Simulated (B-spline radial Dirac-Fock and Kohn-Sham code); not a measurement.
**Internal conversion coefficients of Ac at 43 keV**

Z = 89 (actinium), transition energy 43 keV. These are calculated numbers from a B-spline atomic structure program; the model is a Dirac-Hartree-Slater potential of the neutral atom with a Latter tail (no hole, which puts coefficients of high multipoles low close above an edge), finite nucleus with surface currents. The K shell is not open to conversion at this energy. Subshells that would emit electrons below 1 keV are left out.

```
subshell  electron energy (keV)     E2       M1     M2      M3        M5
      L1                  23.16   6.93     27.9   1120   18100  2.21e+06
      L2                  23.92    228     3.22   77.3    1210    193000
      L3                  27.13    210    0.200    512   88700  8.89e+07
      M1                  38.00   1.99     6.63    310    7150  2.47e+06
      M2                  38.34   60.0    0.843   25.4     573    218000
      M3                  39.09   57.8   0.0523    148   28900  5.48e+07
      M4                  39.63  0.886  0.00559   2.61     391  1.07e+06
      M5                  39.78  0.608  0.00302  0.142     590  2.50e+07
   total                           607     41.4   2370  159000  2.09e+08
```

Problem. For a pure M1 transition, what fraction of decays emits a photon?

Solution. 1/(1 + α) = 0.0236 with the total α = 41.4; the total includes the outer subshells that are not listed.
